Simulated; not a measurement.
## Abstraction of Cl: SiHCl3 + SnH3 → SiHCl2 + SnH3Cl

Species: SiHCl3 (trichlorosilane) `Cl[SiH](Cl)Cl`, singlet; SnH3 `[SnH3]`, doublet; SiHCl2 `Cl[SiH]Cl`, doublet; SnH3Cl `[Cl][SnH3]`, singlet. A radical takes Cl: the energy is the difference in strength between the Si–Cl bond broken and the Sn–Cl bond made.

Shapes, held fixed at every level: PBE0-D4/def2-TZVP. Programs: an electronic-structure code. The zero-point and thermal change to 298 K, harmonic and unscaled (PBE0-D4/def2-TZVP), is +0.7 kJ/mol.

**Question.** Estimate ΔH(298 K) of this reaction.

**Answer.** The highest level, CCSD(T)/def2-TZVPP, gives ΔH(298 K) = +75.4 kJ/mol; the levels span +61.7 to +77.9. The column of differences is taken from that level and isn't an error. No measured value is set beside it here. Open shells run unrestricted. For atoms past krypton def2 sets carry core potentials with scalar relativity. Outer-core shells of Sn are correlated in most correlated rows, in sets that cover them unevenly. Core time is wall time times threads, on shared x86 and Arm servers, and rough.

```tsv
level	kind	ΔH(298 K) (kJ/mol)	less CCSD(T)/def2-TZVPP	core time (sum over the molecules)
HF/def2-TZVPP	Hartree–Fock	+61.7	-13.7	–
SPW92/def2-TZVPP	LDA	+72.4	-3.0	10 s
PBE-D4/def2-TZVPP	GGA	+64.7	-10.7	16 s
r2SCAN-D4/def2-TZVPP	meta-GGA	+68.7	-6.7	36 s
BHLYP-D4/def2-TZVPP	global hybrid	+70.6	-4.8	23 s
PBE0-D4/def2-TZVPP	global hybrid	+68.9	-6.5	23 s
CCSD(T)/def2-SVP	coupled cluster or CI	+77.9	+2.5	12 s
CCSD(T)/def2-TZVPP	coupled cluster or CI	+75.4	0.0	2.3 min
```

Time and hardware: 32 timed runs behind this (inputs of 4 to 5 atoms) needed 0.55 to 53 s of wall time each (median 1.6 s), on 2 to 4 threads of Arm Neoverse V2 (where recorded). For example: CCSD(T)/def2-SVP single point (4 runs), 0.65 to 1.7 s each; PBE0-D4/def2-TZVP vibrational analysis (4 runs), 15 to 53 s each. Each time covers all that its run computed. Some hosts were shared, and the program was a development build.
